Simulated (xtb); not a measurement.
Pb(F)(OMe) (CH3FOPb), SMILES C[O][Pb][F] (connectivity only; charge and spin as stated), neutral, multiplicity 1. All values are semi-empirical tight-binding results from xtb (GFN2-xTB unless named), good for trends rather than for accurate numbers. Coordinates come from a GFN2-xTB optimisation. One conformer was computed; it need not be the lowest.

Optimised geometry:

```xyz
7

Pb     0.2254    -0.3840     0.0000
F     -1.8006    -0.9935     0.0000
O      0.2538     1.6756     0.0000
C     -0.4181     2.8905     0.0000
H     -1.0558     2.9838    -0.8861
H      0.3093     3.7109     0.0000
H     -1.0558     2.9838     0.8861
```

The geometry has at least one imaginary mode, so it is a saddle point at that level.

For metal compounds this method's bond lengths and energies can be far off.

Computed properties:
```json
{
  "point_group_as_xtb_finds_it": "Cs",
  "orbital_gap": "3.19 eV"
}
```

Computed atomic charges and the Wiberg bond orders between heavy atoms:
charges (e) Pb1 0.88, F2 -0.52, O3 -0.51, C4 0.06, H5 0.03, H6 0.03, H7 0.03. Bond orders Pb1–F2 0.77, Pb1–O3 0.99, O3–C4 1.02.
